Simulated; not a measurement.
Calculated with an electronic-structure code (gas phase, PBE0-D4/def2-TZVP geometries, no zero-point term in ΔE). CBS: MP2 limit from def2 TZ/QZ plus the TZ coupled-cluster correction, frozen cores. This one scheme is used for every species. DFT in def2-TZVPP. For Ga outer-core shells are correlated without core-valence functions, which leaves a few kJ/mol of doubt a bond. Scalar relativity is left out up to krypton. Each species was taken in one conformer, which may not be the lowest.

Consider the formal exchange of groups at a Ga–B bond: `O[B](Cl)[GaH2]` + `C1=NC1` → `[GaH2][C]1=NC1` + `OBCl`.

`O[B](Cl)[GaH2]`:

Cartesian coordinates in Å:
```
O -1.507 0.899 0.082
B -0.218 0.568 0.271
Cl 0.811 1.672 1.231
Ga 0.649 -1.175 -0.501
H -1.765 1.732 0.497
H 0.684 -2.508 0.333
H 1.343 -1.188 -1.912
```

`C1=NC1`:

Z-matrix (Å, degrees):
```
C
N 1 1.527
C 1 1.442 2 49.5
H 1 1.086 2 116.4 3 -108.9
H 1 1.086 2 116.4 3 108.8
H 3 1.082 1 152.1 2 -180.0
```

`[GaH2][C]1=NC1`:

```xyz
8

Ga    0.693   -1.600    0.232
C     0.088    0.253    0.300
N     0.089    1.334    0.942
C    -0.669    1.344   -0.344
H    -0.248   -2.692    0.828
H     2.033   -1.899   -0.508
H    -1.754    1.365   -0.279
H    -0.231    1.895   -1.172
```

`OBCl`:

```xyz
5

O     0.217   -0.993    0.308
B    -0.374    0.177    0.032
Cl    0.533    1.508   -0.693
H     1.151   -1.022    0.075
H    -1.527    0.329    0.278
```

```
             level  ΔE (kcal/mol)  difference from CCSD(T)/CBS
           BLYP-D4           -7.9                          0.5
            B97M-V           -8.2                          0.2
           PBE0-D4           -7.4                          1.0
           ωB97M-V           -8.2                          0.2
            B2PLYP           -9.1                         -0.7
            revPBE           -7.2                          1.2
            r2SCAN           -8.5                         -0.1
         CAM-B3LYP           -8.6                         -0.2
           LC-ωPBE           -7.9                          0.5
       HF/def2-SVP          -10.4                         -2.0
     CCSD/def2-SVP           -9.5                         -1.1
SCS-MP2/def2-TZVPP          -10.2                         -1.8
    MP2/def2-QZVPP          -10.1                         -1.7
SCS-MP2/def2-QZVPP          -10.1                         -1.7
      HF/CBS(def2)          -10.7                         -2.3
    CCSD/CBS(def2)           -8.5                         -0.1
       CCSD(T)/CBS           -8.4                            0
```

Largest T1 diagnostic among the species: 0.014.

From BLYP to BHLYP (50 % exact exchange), in def2-TZVPP and without D4, ΔE moves by −1.0 kcal/mol. At CCSD(T), def2-SVP lies −1.2 kcal/mol from the extrapolated value and def2-TZVPP −0.5 kcal/mol. Leaving LDA and LC-ωPBE aside and taking each functional with its dispersion term where it has one, the values, not all of them listed here, spread over 2.2 kcal/mol, from B2PLYP to PBE-D4.

CCSD(T)/CBS has its own doubt, a few kJ/mol and more with outer-core shells, so smaller differences from it don't rank the levels.

Wall times of runs on species here (5 to 8 atoms): BLYP-D4/def2-TZVPP single point (4 runs), 0.75 to 2.2 s each on 2 to 4 threads; CCSD(T)/def2-SVP single point (4 runs), 0.55 to 5.5 s each on 2 to 4 threads; LC-wPBE/def2-TZVPP single point (3 runs), 1.1 to 3.1 s each on 2 to 4 threads; MP2/def2-QZVPP single point (3 runs), 6 to 22 s each on 2 to 4 threads; PBE0-D4/def2-TZVP relaxation (4 runs), 7 to 77 s each on 2 to 4 threads; CCSD(T)/def2-QZVPP single point, 4.8 min on 2 threads. They ran on Arm Neoverse V1 or Intel Xeon at 2.6 GHz (where recorded). Some hosts were shared, so the times are rough. The program was a development build.
